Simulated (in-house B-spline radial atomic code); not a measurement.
Radial electron density of Th⁶⁺, [Xe] 4f14 5d10 6s2 6p4. Computed with an all-electron radial atomic-structure program (B-spline basis): Dirac-Hartree-Fock, average of configuration, Fermi nucleus of rms radius 5.7848 fm.

Columns: r (bohr), 4πr²n(r) (electrons per bohr), bar.

```
0.000344    4.426 #
0.000427    6.111 ##
0.000531    8.403 ##
0.000661    11.49 ###
0.000821    15.56 ####
 0.00102    20.89 #####
 0.00127    27.87 #######
 0.00158     36.7 #########
 0.00196    47.49 ############
 0.00244    60.66 ###############
 0.00304     75.9 ###################
 0.00378    92.34 ########################
  0.0047    108.8 ############################
 0.00584    123.4 ###############################
 0.00726    133.8 ##################################
 0.00903    137.9 ###################################
  0.0112    135.2 ##################################
   0.014    127.7 #################################
  0.0174    121.5 ###############################
  0.0216    123.7 ###############################
  0.0268    137.8 ###################################
  0.0334    159.2 #########################################
  0.0415    172.9 ############################################
  0.0516    166.8 ##########################################
  0.0642    147.4 ######################################
  0.0798    139.5 ####################################
  0.0992    155.1 #######################################
   0.123    167.3 ###########################################
   0.153    144.7 #####################################
   0.191    107.6 ###########################
   0.237    104.2 ###########################
   0.295    119.1 ##############################
   0.367    103.1 ##########################
   0.456    64.12 ################
   0.567    41.25 ##########
   0.705    35.36 #########
   0.877    27.08 #######
    1.09    16.31 ####
    1.36    9.638 ##
    1.69     5.99 ##
     2.1    2.884 #
    2.61   0.8511 
    3.24   0.1351 
    4.03  0.00972 
    5.01 0.0002719 
    6.23 2.339e-06
```

On this grid the curve has 4 maxima, near 0.00903, 0.0415, 0.123, 0.295 bohr.

The 6p3/2 radial function P(r) = rR(r), positive near the nucleus, with its small component Q(r) (sign convention: Q ≈ (P' + κP/r)/2c):

```json
{"r (bohr)": "0.00102", "P": "0.001244", "Q": "-0.0002108"}
{"r (bohr)": "0.00158", "P": "0.002771", "Q": "-0.0004706"}
{"r (bohr)": "0.00244", "P": "0.006051", "Q": "-0.001031"}
{"r (bohr)": "0.00378", "P": "0.013", "Q": "-0.002227"}
{"r (bohr)": "0.00584", "P": "0.02685", "Q": "-0.00464"}
{"r (bohr)": "0.00903", "P": "0.05257", "Q": "-0.009233"}
{"r (bohr)": "0.014", "P": "0.09454", "Q": "-0.01712"}
{"r (bohr)": "0.0216", "P": "0.1455", "Q": "-0.02808"}
{"r (bohr)": "0.0334", "P": "0.1696", "Q": "-0.03808"}
{"r (bohr)": "0.0516", "P": "0.09193", "Q": "-0.03633"}
{"r (bohr)": "0.0798", "P": "-0.1148", "Q": "-0.01287"}
{"r (bohr)": "0.123", "P": "-0.2316", "Q": "0.01772"}
{"r (bohr)": "0.191", "P": "0.06014", "Q": "0.01709"}
{"r (bohr)": "0.295", "P": "0.3317", "Q": "-0.01041"}
{"r (bohr)": "0.456", "P": "-0.1534", "Q": "-0.0105"}
{"r (bohr)": "0.705", "P": "-0.48", "Q": "0.008386"}
{"r (bohr)": "1.09", "P": "0.3332", "Q": "0.005674"}
{"r (bohr)": "1.69", "P": "0.913", "Q": "-0.004163"}
{"r (bohr)": "2.61", "P": "0.4528", "Q": "-0.00324"}
{"r (bohr)": "4.03", "P": "0.05441", "Q": "-0.0004362"}
```

Time and hardware: a run of the calculation behind this needed 1.4 s of wall time on one thread (processor not recorded).
